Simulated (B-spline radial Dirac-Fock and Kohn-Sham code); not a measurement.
**Auger decay of the 4d5/2 hole in Fm²⁺**

System: the Fm²⁺ ion, [Rn] 5f12, inside a Watson sphere of charge -2 and radius 2.4 Å (a model of the Madelung potential; inside it an electron's potential energy is raised by 12.0 eV).

Input file task.json (cfg lists n, l and occupation; rrms is the nuclear radius in fm):

```json
{"items": [{
  "Z": 100,
  "q": 2,
  "cfg": [[1, 0, 2], [2, 0, 2], [2, 1, 6], [3, 0, 2], [3, 1, 6], [3, 2, 10], [4, 0, 2], [4, 1, 6], [4, 2, 10], [4, 3, 14], [5, 0, 2], [5, 1, 6], [5, 2, 10], [5, 3, 12], [6, 0, 2], [6, 1, 6]],
  "A": 257,
  "rrms": 5.8852,
  "watson": [-2, 2.4],
  "do": ["binding", "quiet", "decay"],
  "holes": ["K", "L1", "L2", "L3", "M1", "M2", "M3", "M4", "M5", "N1", "N2", "N3", "N4", "N5", "N6", "N7"]
}]}
```

Command: `python xray_run.py task.json out`

Level of theory: one-electron (LDA, Dirac) transition rates at Dirac-Fock energies; an atomic code on a B-spline grid. Kinetic energies are configuration averages from the vacuum level; the two-hole energies are estimated from single-hole states.

```
transition  kinetic energy (eV)  width (meV)  share (%)
   N5-N7O2                    –         1010       14.6
   N5-N6O3                    –          110        1.6
   N5-N7O3                    –          846       12.3
   N5-N6O5                    –          757       11.0
   N5-N7O4                    –          850       12.4
   N5-N7O5                    –         1470       21.4
   N5-N7P1                    –          173        2.5
   N5-N7P2                    –          151        2.2
   N5-O1O5                381.0         95.4        1.4
   N5-N7P3                    –          113        1.6
   N5-N7O7                    –          117        1.7
   N5-O2O5                464.1         91.0        1.3
   N5-O3O5                561.5          117        1.7
   N5-O4O5                684.0          119        1.7
   N5-O5O5                698.7          132        1.9
   N5-O5O7                838.2          102        1.5
```

A dash stands for an energy that rests on an unreliable hole state.

Coster-Kronig rates are the weakest part of this model and often come out 1.5 to 2.5 times too large. The listed channels hold 91 % of the non-radiative rate. Summed by principal shells, of 6.87 eV in all: NNO 78.2 %, NOO 14.0 %, NNP 6.9 %, NOP 0.9 %.

Values without a named source are computed, but for edge energies of neutral atoms, which are taken from tables.
